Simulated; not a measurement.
The caesium ion Cs35+, configuration [Ne] 3s2 3p5.5 3d2.5 (fractional occupations, a model configuration).

Calculated with a radial shooting solver on a logarithmic mesh with Libxc functionals: scalar-relativistic Kohn-Sham, TASK exchange with Perdew-Wang LDA correlation, spin-polarised, spherical densities, finite nucleus; open shells are filled with parallel spins first (spin-orbit coupling, left out, can overturn this in heavy ions); meta-GGA in the generalised Kohn-Sham scheme; Fermi nuclear charge, rms radius 4.8041 fm.

Energy parts (hartree):
part                       energy
total                  -6858.5232
kinetic                 7270.4362
electron-nucleus      -15180.9960
Hartree                 1181.4848
exchange-correlation    -129.4482

Orbitals (lengths in bohr, moments of r in powers of bohr):
orbital  occ.  eigenvalue (hartree)      <r^4>      <r^2>
1s up       1             -1384.477  2.255e-06  0.0009267
1s down     1             -1384.418  2.254e-06  0.0009266
2s up       1             -272.4327  0.0003641    0.01461
2s down     1             -271.8200  0.0003620    0.01457
2p up       3             -251.4759  0.0002620    0.01156
2p down     3             -250.9932  0.0002599    0.01151
3s up       1             -98.86075    0.01133    0.08781
3s down     1             -98.18080    0.01147    0.08834
3p up       3             -92.16962    0.01094    0.08476
3p down   2.5             -91.44698    0.01111    0.08541
3d up     2.5             -83.66803   0.007632    0.06746

The highest occupied level is 3d up at -2276.7 eV. Spin moment in Bohr magnetons: 3. The density falls to 0.001 e/bohr^3 at r = 0.82 bohr.

Empty levels of this run are not shown, since the potential may be unsettled where no density lies.

The calculation behind this took 0.19 s (wall time) on one thread (processor not recorded).
